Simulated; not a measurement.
Isolated molecules relaxed with PBE0-D4/def2-TZVP; ΔE leaves out vibrations. CCSD(T)/CBS is the MP2 limit (def2-TZVPP, def2-QZVPP) plus CCSD(T) − MP2 in def2-TZVPP, frozen cores. This one scheme is used for every species, atoms too. DFT in def2-TZVPP. Open shells (•) are unrestricted, without spin–orbit coupling. Spin–orbit coupling would lower the free atoms: a little for Cl. Bonds to Ge are less sure, by a few kJ/mol each and by 10 to 20 or more in all where they break to atoms, as the def2 sets lack core-valence functions. Scalar relativity is left out up to krypton. One conformer a species, not always the lowest.

Consider the homolysis of the Cl–Ge bond: `[CH3][GeH]([SH])[Cl]` → Cl• + `[CH3][GeH][SH]`•.

`[CH3][GeH]([SH])[Cl]`:

Z-matrix (Å, degrees):
```
C
Ge 1 1.938
H 1 1.091 2 109.7
H 1 1.090 2 109.6 3 -120.5
H 1 1.090 2 109.5 3 120.0
S 2 2.212 1 112.3 3 -60.1
Cl 2 2.165 1 106.5 3 179.5
H 2 1.534 1 115.4 3 61.2
H 6 1.344 2 93.9 1 -46.9
```

`[CH3][GeH][SH]`•:

```xyz
8

C     0.248    0.021   -1.103
Ge   -0.676    0.663    0.509
S     0.031   -0.456    2.304
H     0.079   -1.053   -1.205
H     1.319    0.212   -1.027
H    -0.144    0.536   -1.981
H    -2.191    0.333    0.458
H     1.334   -0.256    2.045
```

What is ΔE at CCSD(T)/CBS? (An estimate is asked.)

The calculation gave: +427.0 kJ/mol.

What do these levels give: r2SCAN0-D4, PBE-QIDH, CAM-B3LYP, HF/def2-TZVPP, HF/def2-QZVPP, CCSD/CBS(def2)? (An estimate is asked.)

The calculation gave: r2SCAN0-D4 409.0, PBE-QIDH 424.2, CAM-B3LYP 400.4, HF/def2-TZVPP 313.9, HF/def2-QZVPP 313.5, CCSD/CBS(def2) 417.4 kJ/mol.

Largest T1 diagnostic among the species: 0.013.

From r2SCAN to r2SCAN0 (25 % exact exchange), in def2-TZVPP and without D4, ΔE moves by −4.8 kJ/mol: exact exchange takes away binding that semilocal exchange gives to molecules. In def2-TZVPP, CCSD(T) changes the Hartree–Fock value by +98.9 kJ/mol (the triples alone add +9.7 kJ/mol) and MP2 changes it by +122.1 kJ/mol; breaking electron pairs costs correlation energy, which Hartree–Fock lacks. At CCSD(T), def2-SVP lies −39.8 kJ/mol from the extrapolated value and def2-TZVPP −14.2 kJ/mol: correlation converges slowly with the basis, and small sets miss more of it in the bonded molecule than in its fragments.

Wall times of runs on species here (8 to 9 atoms): PBE0-D4/def2-TZVPP single point (2 runs), 3.6 to 4.9 s each on 2 to 4 threads; CCSD(T)/def2-SVP single point (2 runs), 8 to 8.1 s each on 2 to 4 threads; PBE0-D4/def2-TZVP relaxation (2 runs), 9 to 21 s each on 2 to 4 threads, plus one NVIDIA H100 GPU for one of the runs; CCSD(T)/def2-TZVPP single point (2 runs), 2.6 s to 3.1 min each on 2 to 4 threads, plus one NVIDIA H100 GPU for one of the runs. They ran on AMD EPYC 7R13 or Arm Neoverse V1. The hosts and some GPUs were shared, so the times are rough. The program was a development build.
